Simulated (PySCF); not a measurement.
Structure problem from calculated spectra and properties.

Formula: C8H5NO.

| Quantity | Value |
| --- | --- |
| 1H NMR | chemical shifts (computed TMS as zero) by class: 8.45 (2 H), 7.85 (1 H), 7.74 (2 H) ppm [GIAO PBE0/pcSseg-1] |
| Triplet | lowest triplet excitation (Tamm–Dancoff): 3.17 eV [TDA PBE0/def2-SVPD] |
| Rotational structure | rotational constants A, B, C: 2.943, 0.974, 0.732 GHz [PBE0-D3(BJ)/def2-SVP] |
| Couplings | largest of the computed one-bond spin–spin couplings (means over like bonds): 13C–1H +172.2 (×2), 13C–1H +171.3 (×2), 13C–1H +168.6 Hz [B3LYP/pcJ-1, spin–dipole term left out] |
| UV, strongest line | among the 10 lowest singlet transitions: S3 at 4.69 eV (264 nm, f = 0.284) [TDDFT PBE0/def2-SVPD] |
| 13C NMR | chemical shifts (computed TMS as zero) by class: 171.5 (1 C), 142.7 (1 C), 138.2 (1 C), 137.2 (2 C), 134.6 (2 C), 117.8 (1 C) ppm [GIAO PBE0/pcSseg-1] |
| Polarisability | 99.7 au [PBE0/def2-SVPD] |

The electronic properties come from PySCF, for the isolated species, density fitting. Levels stand in brackets. The structure is a single PBE0-D3(BJ)/def2-SVP conformer in the gas phase; no vibrational or solvent corrections. Each NMR value is the plain mean over a class of atoms that symmetry, rotation or inversion makes alike.

Problem. Give a SMILES that accounts for the data.

Solution. Numbering: `[N:1]#[C:2][C:3](=[O:4])[c:5]1[cH:6][cH:7][cH:8][cH:9][cH:10]1`. Its formula, C8H5NO, gives 7 degrees of unsaturation: 1 ring and 6 π bonds in the structure found (Kekulé form). 8 carbons fall into 6 classes; from least to most shielded: acyl cyanide carbonyl carbon [C3] (171.5 ppm), aromatic CH carbon [C8] (142.7 ppm), substituted aromatic carbon [C5] (138.2 ppm), aromatic CH carbon [C6/C10] (137.2 ppm, 2 C, up to 4.4 ppm apart in this geometry), aromatic CH carbon [C7/C9] (134.6 ppm, 2 C), nitrile carbon [C2] (117.8 ppm). Hydrogen classes from least to most shielded: 2 H on the ortho carbons, C6/C10 (8.45 ppm), 1 H on the para carbon, C8 (7.85 ppm), 2 H on the meta carbons, C7/C9 (7.74 ppm). The couplings run between: +172.2 Hz, aromatic CH carbon [C6] and its hydrogen (with 1 like pair); +171.3 Hz, aromatic CH carbon [C7] and its hydrogen (with 1 like pair); +168.6 Hz, aromatic CH carbon [C8] and its hydrogen. The optimised geometry has point group Cs and is an asymmetric top. Structure: `N#CC(=O)C1=CC=CC=C1`. Computed isomers that give other values at the same levels: `N#Cc1ccc(C=O)cc1` (rotational constant A: 5.036 GHz; this holds for the one conformer computed). The assignments are read from this structure; whether some other isomer fits the data as well wasn't checked.

Conformer computed: `[N:1]#[C:2][C:3](=[O:4])[c:5]1[cH:6][cH:7][cH:8][cH:9][cH:10]1`: C2–C3–C5–C6 180°.

Wall times with 15 atoms in the input: PBE0/pcSseg-1 NMR shielding, 21 s; B3LYP/pcJ-1 indirect spin-spin coupling, 45 s; PBE0-D3(BJ)/def2-SVP geometry optimisation (2 runs), 42 to 65 s each; TDDFT PBE0/def2-SVPD, 4.2 min. They ran on one thread (processor not recorded). Each time covers all that its run computed.
